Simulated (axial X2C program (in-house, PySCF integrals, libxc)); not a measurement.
RfB: from the spin-free to the two-component result

All values were computed with an in-house relativistic program for diatomic molecules. Spin-free means the one-electron spin-free X2C Hamiltonian; two-component (2c) means X2C with spin–orbit coupling and atomic mean-field two-electron Coulomb and Gaunt terms, so the difference of the two also holds small scalar two-electron terms. Basis: Rf dyall-cv3z [15s16p12d9f4g], B dyall-v3z [7s6p2d1f] (cores contracted in-house); Gaussian nuclei, density fitting, unrestricted open shells. Masses: Rf 267 u (mass number), B 11.009 u.

Spin-free state: M_S = 3/2, Λ = 0 (beyond evenly filled blocks: σα, π+α, π-α); fragments Rf + B.

```csv
level,Re (Å),ωe (cm⁻¹),De (eV),μ (D)
HF,2.204,636.9,2.162,-4.47
CCSD,2.222,603.3,2.924,n/a
CCSD(T),2.229,594.9,3.077,n/a
```

Correlated methods: 7 electrons correlated (number of frozen shells: Rf 6 s, 5 p, 3 d, 2 f; B 1 s), 323 virtual spin orbitals or spinors in MP2, 90 natural virtuals in coupled cluster.

Dipoles are positive if B is the positive end.

Two-component determinant lowest at the distance of the search:

Ω = 3/2 (⟨Sz⟩ = 1.57, ⟨Lz⟩ = -0.07 at HF); fragments Rf + B.

```csv
level,Re (Å),ωe (cm⁻¹),De (eV),μ (D)
HF,2.186,654.8,2.086,-4.02
CCSD,2.207,604.6,2.558,n/a
CCSD(T),2.214,594.5,2.697,n/a
```

From the two tables, how do the constants change at the CCSD(T) level (2c against spin-free)?

At the CCSD(T) level Re drops by 0.015 Å and ωe drops by 0.4 cm⁻¹; De is not compared, since the atomic limits differ or miss part of their spin–orbit lowering.

One determinant describes the state; a PBE0 search over occupations chose it and may have missed a lower one. De is counted from the lowest determinant-based energies of the atoms at the same level, without counterpoise correction. CCSD and (T) use frozen natural virtuals with an MP2 correction for the truncation; (T) itself is uncorrected, so its De runs slightly low. In 2c an atomic determinant is not the ground J level, so De misses part of the atomic spin–orbit lowering. This holds for CCSD, CCSD(T). Other states lie close and PBE0, whose exact exchange favours high spin, may order them wrongly; the determinant shown need not be the ground state. The nearest other spin-free determinant of the search, M_S = 1/2, Λ = 0, lies 0.32 eV up at the distance of the search. With several unpaired electrons one determinant need not be a pure state. This is the top spin component of a Σ state; components of lower Ω are not single determinants and can lie lower. The determinant is spin-polarised beyond a pure state at some levels (its spin-free form has ⟨S²⟩ too high), which makes Re and μ there less reliable. The T1 diagnostic is large, a sign of multireference character. With the outer-core shells frozen, correlated bond lengths of heavy atoms tend to come out a few hundredths of an ångström too long.

Time and hardware: 4 timed runs behind this (inputs of 2 atoms) took 9.3 to 40 s of wall time each, on one thread of Arm Neoverse V1. The hosts were shared with other jobs.
